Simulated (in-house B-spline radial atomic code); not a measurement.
**The plutonium ion Pu⁺: [Kr] 4d10 4f14 5s2 (5p1/2)1 (5p3/2)4 5d10 5f6 6s2 6p6 7s2 (with a hole in an inner shell)**

Computed with a radial B-spline atomic code at the basis-set limit: Dirac-Hartree-Fock, average of the jj configuration, Fermi nucleus of rms radius 5.8948 fm.

Z_r = [3n² - l(l+1)]/(2<r>); Z_e = n√(-2ε); the last column is Slater's effective charge. Values are occupation-weighted means over j. An effective charge above Z reflects the relativistic contraction of the inner shells.

```json
{"shell": "1s", "electrons": "2", "ε (eV)": "-122710", "<r> (bohr)": "0.01323", "Z_r": "113.41", "Z_e": "94.97", "Slater": "93.70"}
{"shell": "2s", "electrons": "2", "ε (eV)": "-23317", "<r> (bohr)": "0.05467", "Z_r": "109.74", "Z_e": "82.80", "Slater": "89.85"}
{"shell": "2p", "electrons": "6", "ε (eV)": "-19632", "<r> (bohr)": "0.05117", "Z_r": "97.71", "Z_e": "75.97", "Slater": "89.85"}
{"shell": "3s", "electrons": "2", "ε (eV)": "-6028", "<r> (bohr)": "0.1423", "Z_r": "94.84", "Z_e": "63.15", "Slater": "82.75"}
{"shell": "3p", "electrons": "6", "ε (eV)": "-4980.1", "<r> (bohr)": "0.1462", "Z_r": "85.52", "Z_e": "57.40", "Slater": "82.75"}
{"shell": "3d", "electrons": "10", "ε (eV)": "-3928.9", "<r> (bohr)": "0.1348", "Z_r": "77.92", "Z_e": "50.98", "Slater": "72.85"}
{"shell": "4s", "electrons": "2", "ε (eV)": "-1615.7", "<r> (bohr)": "0.3088", "Z_r": "77.71", "Z_e": "43.59", "Slater": "66.25"}
{"shell": "4p", "electrons": "6", "ε (eV)": "-1263.1", "<r> (bohr)": "0.3307", "Z_r": "69.54", "Z_e": "38.54", "Slater": "66.25"}
{"shell": "4d", "electrons": "10", "ε (eV)": "-866.77", "<r> (bohr)": "0.3449", "Z_r": "60.89", "Z_e": "31.93", "Slater": "54.85"}
{"shell": "4f", "electrons": "14", "ε (eV)": "-472.91", "<r> (bohr)": "0.3398", "Z_r": "52.98", "Z_e": "23.58", "Slater": "43.45"}
{"shell": "5s", "electrons": "2", "ε (eV)": "-385.69", "<r> (bohr)": "0.642", "Z_r": "58.41", "Z_e": "26.62", "Slater": "36.70"}
{"shell": "5p", "electrons": "5", "ε (eV)": "-264.81", "<r> (bohr)": "0.7265", "Z_r": "50.24", "Z_e": "22.06", "Slater": "36.70"}
{"shell": "5d", "electrons": "10", "ε (eV)": "-136.78", "<r> (bohr)": "0.8406", "Z_r": "41.04", "Z_e": "15.85", "Slater": "23.85"}
{"shell": "6s", "electrons": "2", "ε (eV)": "-71.357", "<r> (bohr)": "1.413", "Z_r": "38.22", "Z_e": "13.74", "Slater": "12.00"}
{"shell": "6p", "electrons": "6", "ε (eV)": "-39.788", "<r> (bohr)": "1.715", "Z_r": "30.90", "Z_e": "10.26", "Slater": "12.00"}
{"shell": "5f", "electrons": "6", "ε (eV)": "-20.983", "<r> (bohr)": "1.248", "Z_r": "25.25", "Z_e": "6.21", "Slater": "15.25"}
{"shell": "7s", "electrons": "2", "ε (eV)": "-11.784", "<r> (bohr)": "3.74", "Z_r": "19.65", "Z_e": "6.51", "Slater": "3.85"}
```

The least bound orbital is 7s1/2 at -11.78 eV, and it is also the most diffuse (<r> = 3.74 bohr). The part-filled 5p shell lies below the filled 7s shell in orbital energy.

For the 1s electron the small component carries 13.4 % of the norm, the zero-frequency Breit interaction raises the level by 550.6 eV, self-energy by 382.3 eV, and vacuum polarisation lowers it by 98.31 eV.

Run time: the run behind this took 1.5 s on one thread (processor not recorded).
